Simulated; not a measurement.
All-electron atom: Np I in [Rn] 5f4 6d3 (not the ground configuration).

All-electron calculation, scalar-relativistic Kohn-Sham, PBE, spin-unpolarised, spherical densities, point nucleus. Program: a radial shooting solver on a logarithmic mesh with Libxc functionals.

Energy parts (eV):
total: -782794.49
kinetic: 926303.79
electron-nucleus: -1986819.11
Hartree: 290815.70
exchange-correlation: -13094.88

Orbitals (lengths in bohr, moments of r in powers of bohr; <r^-3> diverges for s and p1/2):
orbital,occ.,eigenvalue (eV),<1/r>,<r^-3>,<r^2>,<r^4>
1s,2,-119229.0,125.5,-,0.0002532,1.841e-07
2s,2,-22384.69,29.57,-,0.003780,0.00002509
2p,6,-18510.44,24.49,49780,0.003405,0.00002317
3s,2,-5671.843,10.88,-,0.02422,0.0008849
3p,6,-4599.956,9.458,12130,0.02611,0.001067
3d,10,-3689.503,8.764,1333,0.02177,0.0008248
4s,2,-1454.827,4.750,-,0.1116,0.01779
4p,6,-1105.075,4.163,3207,0.1307,0.02490
4d,10,-759.6552,3.760,322.0,0.1425,0.03120
4f,14,-395.4863,3.418,72.27,0.1411,0.03537
5s,2,-324.6580,2.149,-,0.4757,0.3167
5p,6,-216.0086,1.850,767.9,0.6065,0.5246
5d,10,-103.2649,1.538,63.14,0.8418,1.071
6s,2,-48.4675,0.9173,-,2.312,7.696
6p,6,-22.6458,0.7211,120.7,3.621,19.91
5f,4,-2.8877,0.9513,6.097,2.635,19.31
6d,3,-1.5198,0.3740,3.149,15.93,582.4

The highest occupied level is 6d at -1.520 eV. The density falls to 0.001 e/bohr^3 at r = 5.08 bohr. Summed over all electrons, <r^2> = 102.5 bohr^2, which gives a Langevin (diamagnetic) susceptibility term of -81.2 x 10^-6 cm^3/mol.

The run behind this took 0.21 s on one thread (processor not recorded).
